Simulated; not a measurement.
`B[SiH](N)Cl` + H₂ → `B[SiH2]Cl` + NH₃ at 700 K and 1 bar (hydrogenolysis of the Si–N bond).

Gas-phase electronic energies from the program, PBE0-D4/def2-TZVP geometries. CCSD(T)/CBS adds triple-zeta CCSD(T) − MP2 to the extrapolated MP2 energy (def2 sets, frozen cores). This one scheme is used for every species. Each species was taken in one conformer, which may not be the lowest. Close contacts that the SMILES don't draw, and that count in the energies: Cl···B 2.18 Å in `B[SiH](N)Cl`.

| species | CCSD(T)/CBS energy (Eh) | H − E (kJ/mol) | S (J/(mol·K)) |
| --- | --- | --- | --- |
| `B[SiH](N)Cl` | -831.40661 | 223.5 | 432.9 |
| H₂ | -1.17544 | 46.8 | 155.3 |
| `B[SiH2]Cl` | -776.05948 | 156.8 | 388.5 |
| NH₃ | -56.50880 | 116.9 | 226.5 |

H − E and S are ideal-gas, rigid-rotor, harmonic terms from PBE0-D4/def2-TZVP, for one conformer and one mirror image of each species. For small species the MP2-based limit differs from directly extrapolated CCSD(T) by up to some mEh (0.8 for H₂); such offsets cancel only in part. 1 Eh = 2625.50 kJ/mol, R = 8.31446 J/(mol·K).

Question: By hand: ΔE, ΔH, ΔS and ΔG.

Answer: ΔE = (-776.05948) + (-56.50880) − (-831.40661) − (-1.17544) = 0.01377 Eh = 36.2 kJ/mol. Δ(H − E) = 156.8 + 116.9 − 223.5 − 46.8 = 3.4, so ΔH = 39.6 kJ/mol. ΔS = 388.5 + 226.5 − 432.9 − 155.3 = 26.8 J/(mol·K). ΔG = 39.6 − 700 × (26.8)/1000 = 20.8 kJ/mol.

Question: By hand: the equilibrium constant, and the temperature at which ΔG would vanish if ΔH and ΔS stayed fixed.

Answer: log₁₀ K = −ΔG/(RT ln 10) = -1.6. ΔG = 0 at ΔH/ΔS = 1478 K.

TΔS isn't small against ΔH here. A doubt of 5 kJ/mol in ΔE shifts log₁₀ K by 0.4 here. Other conformers and mirror images would add mixing entropy, several J/(mol·K) or more a flexible species. These are equilibria of isolated gas molecules and say nothing of rates. Largest T1 diagnostic: 0.012 (customary marks: 0.02 for closed shells, 0.045 for open ones).

Wall times of runs on species here (2 to 9 atoms): PBE0-D4/def2-TZVP relaxation (4 runs), 0.15 to 35 s each; PBE0-D4/def2-TZVP vibrational analysis (4 runs), 0.15 to 88 s each. They ran on 2 threads of various AMD EPYC and Arm Neoverse processors (where recorded). Some hosts were shared, so the times are rough. The program was a development build.
